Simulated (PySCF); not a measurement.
Ga(Me)3(NH3) (C₃H₁₂GaN), SMILES N.[CH3][Ga]([CH3])[CH3] (of its parts, which are bonded in the computed structure), neutral, multiplicity 1. Atoms are numbered in the order given.

```xyz
17

Ga     0.0000     0.0000     0.2179
C     -1.7192     0.9926     0.5029
H     -1.6921     2.0082     0.0717
H     -1.9213     1.1092     1.5814
H     -2.5852     0.4613     0.0717
C      1.7192     0.9926     0.5029
H      1.6921     2.0082     0.0717
H      2.5852     0.4613     0.0717
H      1.9213     1.1092     1.5814
C      0.0000    -1.9852     0.5029
H      0.0000    -2.2185     1.5814
H      0.8931    -2.4695     0.0717
H     -0.8931    -2.4695     0.0717
N      0.0000     0.0000    -1.9874
H      0.8248    -0.4762    -2.3568
H      0.0000     0.9524    -2.3568
H     -0.8248    -0.4762    -2.3568
```
Charge 0, spin multiplicity 1.

Geometry optimised at B3LYP-D3(BJ)/def2-SVP. The isomer is the one that the SMILES or the coordinates give; other isomers of the formula were not compared.

All values below come from B3LYP-D3(BJ)/def2-SVP (PySCF 2.14.0).

Frequencies are harmonic and unscaled.

Modes within 1.5 cm⁻¹ of each other (mostly degenerate sets) share a row, with their intensities summed.

| mode | ν (cm⁻¹) | IR (km/mol) | moving atoms (share of kinetic energy) |
|---|---|---|---|
| 1 | 71 | 0.0 | H 99 % |
| 2 | 94 | 0.0 | H 100 % |
| 3–4 | 98 | 0.0 | H 95 % |
| 5–6 | 124 | 7.8 | H 35 %, C 31 %, N 29 % |
| 7–8 | 145 | 3.5 | C 47 %, H 37 %, Ga 16 % |
| 9 | 154 | 9.1 | C 38 %, H 33 %, Ga 26 % |
| 10 | 297 | 8.9 | N 68 %, Ga 16 %, H 16 % |
| 11 | 506 | 3.9 | C 78 %, H 21 % |
| 12–13 | 510 | 8.1 | H 81 %, N 11 % |
| 14–15 | 550 | 99.5 | C 54 %, H 25 %, Ga 21 % |
| 16 | 626 | 0.0 | H 86 %, C 14 % |
| 17–18 | 678 | 67.8 | H 79 %, C 16 % |
| 19 | 731 | 91.8 | H 74 %, C 22 % |
| 20–21 | 749 | 144.9 | H 75 %, C 22 % |
| 22 | 1161 | 152.9 | H 83 %, N 17 % |
| 23–24 | 1214 | 26.4 | H 80 %, C 20 % |
| 25 | 1219 | 0.0 | H 82 %, C 18 % |
| 26–27 | 1434 | 2.0 | H 95 % |
| 28 | 1437 | 0.0 | H 95 % |
| 29–31 | 1444 | 1.6 | H 96 % |
| 32–33 | 1624 | 40.0 | H 95 % |
| 34–35 | 3007 | 66.4 | H 97 % |
| 36 | 3009 | 0.1 | H 97 % |
| 37–39 | 3091 | 83.9 | H 91 %, C 9 % |
| 40–42 | 3094 | 69.9 | H 91 %, C 9 % |
| 43 | 3464 | 9.8 | H 98 % |
| 44–45 | 3588 | 52.6 | H 92 %, N 8 % |
